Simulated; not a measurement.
Reactions of C3H9BO, SMILES `[BH3-][O+]=C(C)C`.

Calculated with an electronic-structure code (gas phase, PBE0-D4/def2-TZVP geometries, no zero-point term in ΔE). CBS: MP2 limit from def2 TZ/QZ plus the TZ coupled-cluster correction, frozen cores. This one scheme is used for every species, atoms too. Functionals use def2-TZVPP. Open shells (•) are unrestricted, without spin–orbit coupling. Spin–orbit coupling would lower the free atoms: a little for B, C, O. Each species was taken in one conformer, which may not be the lowest. Close contacts that the SMILES don't draw, and that count in the energies: O···B 1.67 Å in `BC(O)CC`; O···B 1.66 Å in `BC(C)(C)O`.

```csv
reaction,PBE-D4 (eV)
`[BH3-][O+]=C(C)C` → `CBOCC`,-1.62
`[BH3-][O+]=C(C)C` → `BC(O)CC`,0.32
BH₃ + `CC(C)=O` → `[BH3-][O+]=C(C)C`,-1.14
`[BH3-][O+]=C(C)C` → `BCC(C)O`,0.36
`[BH3-][O+]=C(C)C` → B• + 3 C• + 9 H• + O•,56.75
`[BH3-][O+]=C(C)C` → `CB(C)CO`,-0.54
`[BH3-][O+]=C(C)C` → `BOC(C)C`,-1.20
`[BH3-][O+]=C(C)C` → `CC(C)BO`,-1.79
`[BH3-][O+]=C(C)C` → `BC(C)(C)O`,0.12
`[BH3-][O+]=C(C)C` → `CBCCO`,-0.07
```

**Question.** Give the CCSD(T)/CBS values in the same order. (Estimate.)

**Answer.** The program gave: -1.86, 0.16, -0.87, 0.06, 55.44, -0.69, -1.50, -2.08, -0.03, -0.28 eV.

Largest T1 diagnostic: 0.015, for `[BH3-][O+]=C(C)C`.

Wall times of runs on species here (4 to 14 atoms): PBE-D4/def2-TZVPP single point (11 runs), 0.65 to 12 s each; CCSD(T)/def2-TZVPP single point (11 runs), 0.85 s to 6.5 min each. They ran on 2 to 4 threads of various AMD EPYC, Arm Neoverse and Intel Xeon processors (where recorded). Some hosts were shared, and the program was a development build.
